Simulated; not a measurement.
Results of a calculation; reference values are marked as such.
Level of theory: scalar-relativistic Kohn-Sham, LDA (Slater exchange, Perdew-Wang correlation), spin-polarised, spherical densities, finite nucleus; open shells are filled with parallel spins first (spin-orbit coupling, left out, can overturn this in heavy ions); Fermi nuclear charge, rms radius of each element as measured or else 0.836 A^(1/3) + 0.57 fm (a radial shooting solver on a logarithmic mesh with Libxc functionals). Response by self-consistent Sternheimer equations with the Hartree and adiabatic LDA kernel, the relativistic mass of each level held fixed and spin-orbit coupling left out. For heavy and open-shell atoms this level of theory can miss by tens of per cent. Rank Rb+, Ca+, Cf3+, O2+, Kr+, Pm2+, Lu+, He (NIST ground configurations) by static dipole polarisability, largest first.

Answer. Ca+ 67.69, Lu+ 55.40, Pm2+ 11.45, Kr+ 10.92, Rb+ 9.461, Cf3+ 7.644, O2+ 1.731, He 1.658 bohr^3.

Run times: 8 timed runs behind this needed 0.17 to 2.4 s of wall time each (median 0.9 s), on one thread (processor not recorded).
